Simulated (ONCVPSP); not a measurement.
**Ge: ONCV pseudisation with LDA (Perdew-Zunger), scalar-relativistic reference atom.**

ONCVPSP 4.0.1 input, shortened (lines: element, Z, core and valence counts, functional; n l f; lmax; l rc ep ncon nbas qcut; lloc lpopt rc5 dvloc0; l nproj debl; icmod fcfact rcfact), LDA (Perdew-Zunger), scalar-relativistic:

```
  Ge 32.00    6    2        3      upf
    1    0    2.00
    2    0    2.00
    2    1    6.00
    3    0    2.00
    3    1    6.00
    3    2   10.00
    4    0    2.00
    4    1    1.00
    2
    0    1.35    0.00    4    8    3.70
    1    1.65    0.00    4    7    4.20
    2    1.35    0.43    5   10    7.90
    4    5    1.20    6.00
    0    2    1.70
    1    2    1.20
    2    1    3.70
    1    0.20    0.00
```

All-electron outer shells of the reference configuration (LDA (Perdew-Zunger), scalar-relativistic, ld1.x):

```csv
shell,level (eV),outermost node (bohr),outermost maximum (bohr)
3p,-124.46,0.23,0.54
3d,-38.61,–,0.50
4s,-20.15,0.77,1.71
4p,-11.48,0.82,2.08
```

Problem. Is a potential produced?

Solution. No. ONCVPSP 4.0.1 stopped with "optimize: ERROR ps0norm > uunorm, code will stop": the continuity conditions at rc already need more norm inside rc than the all-electron wave has, so norm conservation cannot be met. It happened in the s channel.

Run time: the ONCVPSP run behind this lasted 0.26 s of wall time on one thread (processor not recorded).
